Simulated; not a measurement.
All-electron atom: Pd3+ in [Kr] 4d7. All-electron calculation, Dirac Kohn-Sham, AM05, spin-unpolarised, spherical densities, finite nucleus; open shells fill j = l - 1/2 first; Fermi nuclear charge, rms radius 4.5318 fm. Program: a radial shooting solver on a logarithmic mesh with Libxc functionals.

Spin-orbit splittings of the eigenvalues, e(l+1/2) - e(l-1/2), with zeta = 2 splitting/(2l+1) and mean radii in bohr:

shell  occ.  splitting (eV)  zeta (eV)  <r> j=l-1/2  <r> j=l+1/2
2p        6           159.1      106.1       0.1172       0.1222
3p        6           27.75      18.50       0.3715       0.3823
3d       10           5.542      2.217       0.3556       0.3591
4p        6           4.620      3.080        1.004        1.033
4d        7          0.5790     0.2316        1.297        1.310
5p        0          0.6025     0.4017        2.742        2.807

Timing: the calculation behind this needed 0.13 s of wall time on one thread (processor not recorded).
